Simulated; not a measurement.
`CCB(Cl)Cl` and `C[CH2][Al]([Cl])[Cl]` differ in one element.

PBE0-D4/def2-TZVP geometries, multiplicity 1. Each molecule was computed in one conformer, which needn't be the lowest.

```csv
property,`CCB(Cl)Cl`
LUMO energy (ωB97M-V/def2-TZVPP) / eV,0.93
LUMO energy (PBE0/def2-TZVPP) / eV,-1.17
HOMO–LUMO gap (ωB97M-V/def2-TZVPP) / eV,12.06
HOMO energy (ωB97M-V/def2-TZVPP) / eV,-11.14
LUMO energy (PBE/def2-TZVPP) / eV,-2.13
HOMO energy (PBE0/def2-TZVPP) / eV,-8.87
```

Task: What does the change do to each property? (An estimate is asked.)

Result: Computed: 
| property | `C[CH2][Al]([Cl])[Cl]` | shift |
| --- | --- | --- |
| LUMO energy (ωB97M-V/def2-TZVPP) / eV | 0.79 | -0.14 |
| LUMO energy (PBE0/def2-TZVPP) / eV | -0.87 | 0.30 |
| HOMO–LUMO gap (ωB97M-V/def2-TZVPP) / eV | 11.28 | -0.78 |
| HOMO energy (ωB97M-V/def2-TZVPP) / eV | -10.50 | 0.64 |
| LUMO energy (PBE/def2-TZVPP) / eV | -1.65 | 0.48 |
| HOMO energy (PBE0/def2-TZVPP) / eV | -8.31 | 0.56 |

With PBE0 the HOMO rises by 0.56 eV and the LUMO rises by 0.30 eV, so the gap narrows by about 0.26 eV. PBE moves the HOMO by 0.43 eV and ωB97M-V by 0.64 eV.

Positive LUMOs are unbound, so they and the gaps depend on the basis.

Wall-clock times of runs on species here (10 atoms): PBE0-D4/def2-TZVPP single point (2 runs), 3.2 to 3.8 s each; PBE0-D4/def2-TZVP vibrational analysis (2 runs), 2.4 to 3.2 min each. They ran on 4 threads of Arm Neoverse V1 or Intel Xeon Platinum 8259CL. The hosts were shared, so the times are rough. The program was a development build.
